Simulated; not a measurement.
Kinetic energies: the exact non-interacting value of the Kohn-Sham orbitals and orbital-free approximations, in hartree. Species: Ge2+ [Ar] 3d10 4s2; Og [Rn] 5f14 6d10 7s2 7p6; P3+ [Ne] 3s2; Mg2+ [Ne]. Calculated with a radial shooting solver on a logarithmic mesh with Libxc functionals: non-relativistic Kohn-Sham, exchange-only LDA, spin-polarised, spherical densities, point nucleus. Every spin shell is full or empty, so the densities are truly spherical. Functionals are evaluated on that one density, not self-consistently.

functional	Ge2+	Og	P3+	Mg2+
exact	2070.17	46303.5	336.774	197.471
Thomas-Fermi	1942.1	44415	311.68	181.79
TF + vW/9	2053.1	46012	335.04	196.38
TF + vW/5	2141.9	47289	353.73	208.05
LC94	2068.9	46316	337.32	197.59
Perdew 92	2053.3	46015	335.09	196.40
Thakkar	2059.1	45890	336.71	197.37
Pearson	2045.0	45959	331.19	193.51
LKT	2541.3	52666	443.52	265.25
PG1	2442.9	51243	423.47	252.95
DePristo-Kress	2066.9	46203	336.92	197.40
Ernzerhof	2060.7	46090	337.30	198.04

Time and hardware: 4 timed runs behind this needed 0.12 to 0.42 s of wall time each, on one thread (processor not recorded).
